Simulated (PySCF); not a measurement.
PySCF input file for B(H)2(F)(HNMe2) (C₂H₉BFN), SMILES BF.CNC (of its parts, which are bonded in the computed structure), neutral, multiplicity 1, PBE/pcSseg-1. The structure is a stationary point at PBE-D3(BJ)/def2-SVP. The structure was generated by enumeration; whether it is a known compound was not checked.

```python
import numpy as np
from pyscf import gto, scf, dft
from pyscf.prop.nmr import rks as nmr

mol = gto.M(
    atom='''
    B    -0.54634751   -0.62354843   -0.90412074
    H     0.42376635   -1.32820608   -1.21976826
    H    -1.57329381   -1.23946104   -0.58589475
    F    -0.78108363    0.46110445   -1.76589362
    C     1.10282311    0.96635399    0.32104073
    N    -0.06752345    0.08645007    0.52876703
    C     0.14357271   -0.91893123    1.58790407
    H     1.36068855    1.52751057    1.24221386
    H     1.95789604    0.33475551    0.01420327
    H     0.86498726    1.65856328   -0.50632143
    H    -0.86995087    0.67904212    0.79321127
    H     0.43007501   -0.44339646    2.54753164
    H     0.94660976   -1.60562687    1.26039385
    H    -0.78499869   -1.50506592    1.71303871
    ''',
    basis='pcSseg-1',
    charge=0,
    spin=0,
    max_memory=1600,
    verbose=3,
)
mf = dft.RKS(mol, xc='pbe')
mf.grids.level = 3
mf.conv_tol = 1e-10
mf.max_cycle = 100
mf.kernel()
n = nmr.NMR(mf)
n.verbose = 2
n.max_cycle_cphf = 60
sigma = n.kernel()
print('atom   isotropic/ppm   span/ppm')
for i, s in enumerate(sigma):
    w = np.linalg.eigvalsh((s + s.T) / 2)
    print(f'{mol.atom_symbol(i):2s}{i + 1:3d} {w.mean():14.3f} {w[2] - w[0]:11.3f}')
```

It prints:

```
converged SCF energy = -260.776641569583
atom   isotropic/ppm   span/ppm
B   1         93.225      20.352
H   2         28.032       5.073
H   3         27.590       5.803
F   4        374.965     207.429
C   5        138.218      63.399
N   6        186.776      34.023
C   7        140.384      66.099
H   8         28.873      10.012
H   9         29.071       8.031
H  10         27.511      10.035
H  11         28.652      14.145
H  12         28.921       9.861
H  13         28.736       8.260
H  14         28.179      10.114
```

Self-consistency was reached.
